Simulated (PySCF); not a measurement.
AgF (SMILES [F][Ag]), singlet, geometry from GFN2-xTB (such geometries of metal compounds can be far from the true shape) (core potentials on Ag).

The PySCF input:
```python
from pyscf import gto, scf, mcscf
import numpy

mol = gto.M(
    atom='''
Ag   -0.00000000   -0.00000000   -0.31678493
F     0.00000000    0.00000000    1.65432128
''',
    basis='def2-svp',
    ecp={'Ag': 'def2-svp'},
    verbose=4,
)

mf = scf.RHF(mol)
mf.kernel()
mc = mcscf.CASSCF(mf, 4, 6)
mc.fix_spin_(ss=0.0)
mc.kernel()
occ = numpy.linalg.eigvalsh(mc.fcisolver.make_rdm1(mc.ci, mc.ncas, mc.nelecas))[::-1]
ss = mc.fcisolver.spin_square(mc.ci, mc.ncas, mc.nelecas)[0]
print('natural occupations', occ.round(4), ' <S^2>', round(ss, 4))
```

Q: Predict the SCF-reference HOMO-LUMO gap from CASSCF(6,4)/def2-SVP run with PySCF.

A: 11.01 eV

Q: Estimate the natural occupations of the active orbitals that CASSCF(6,4)/def2-SVP returns for this input.

A: 2.00, 2.00, 1.98, 0.02

Q: Estimate the total energy that CASSCF(6,4)/def2-SVP returns for this input.

A: -245.444082 Ha
